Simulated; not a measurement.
Reactions of `CC[N](C)[SnH]([F])[Cl]`.

Computed with an electronic-structure code on PBE0-D4/def2-TZVP structures; ΔE is electronic, products minus reactants. CCSD(T)/CBS adds triple-zeta CCSD(T) − MP2 to the extrapolated MP2 energy (def2 sets, frozen cores). This one scheme is used for every species, atoms too. Functionals use def2-TZVPP. Open shells (•) are unrestricted, without spin–orbit coupling. Spin–orbit coupling would lower the free atoms: a little for C, Cl, F; strongly for Sn. Elements past krypton have def2 core potentials. Bonds to Br, Sn are less sure, by a few kJ/mol each and by 10 to 20 or more in all where they break to atoms, as the def2 sets lack core-valence functions. Scalar relativity is left out up to krypton. One conformer a species, not always the lowest.

```tsv
reaction	CCSD(T)/CBS(def2) (eV)
`CC[N](C)[SnH]([F])[Cl]` → `[F][Sn][Cl]` + `CCNC`	?
`CC[N](C)[SnH]([F])[Cl]` + CH₃NH₂ → `C[NH][SnH]([F])[Cl]` + `CCNC`	0.06
`CC[N](C)[SnH]([F])[Cl]` + `N=C=CO` → `CCN=C=CO` + `C[NH][SnH]([F])[Cl]`	?
`CC[N](C)[SnH]([F])[Cl]` → 3 C• + Cl• + F• + 9 H• + N• + Sn•	59.71
`CC[N](C)[SnH]([F])[Cl]` + H₂S → `[F][SnH]([SH])[Cl]` + `CCNC`	-0.50
`CC[N](C)[SnH]([F])[Cl]` + HBr → `[F][SnH]([Cl])[Br]` + `CCNC`	-0.88
`CC[N](C)[SnH]([F])[Cl]` + `C=C(F)Cl` → `CC/C=C(\F)Cl` + `C[NH][SnH]([F])[Cl]`	-0.24
`CC[N](C)[SnH]([F])[Cl]` + CH₃OH → `C[O][SnH]([F])[Cl]` + `CCNC`	-0.15
`CC[N](C)[SnH]([F])[Cl]` + `OC(F)(F)F` → `[F][SnH]([Cl])[O]C(F)(F)F` + `CCNC`	?
`CC[N](C)[SnH]([F])[Cl]` + HCl → `[F][SnH]([Cl])[Cl]` + `CCNC`	-0.71
```

(1) Fill in the missing values. (An estimate is asked.)

Largest T1 diagnostic: 0.016, for `[F][Sn][Cl]`.

## Answers

(1) The calculation gave: `CC[N](C)[SnH]([F])[Cl]` → `[F][Sn][Cl]` + `CCNC`: -0.32 eV; `CC[N](C)[SnH]([F])[Cl]` + `N=C=CO` → `CCN=C=CO` + `C[NH][SnH]([F])[Cl]`: -0.03 eV; `CC[N](C)[SnH]([F])[Cl]` + `OC(F)(F)F` → `[F][SnH]([Cl])[O]C(F)(F)F` + `CCNC`: -0.15 eV.

Wall times of runs on species here (2 to 16 atoms): PBE0-D4/def2-TZVPP single point (19 runs), 0.2 to 6.5 s each on 2 to 4 threads, plus one NVIDIA H100 GPU for 2 of the runs; PBE0-D4/def2-TZVP vibrational analysis (16 runs), 1.5 s to 2.6 min each on 2 to 4 threads, plus one NVIDIA H100 GPU for one of the runs. They ran on various AMD EPYC and Arm Neoverse processors (where recorded). Some hosts and some GPUs were shared with other jobs. The program was a development build.
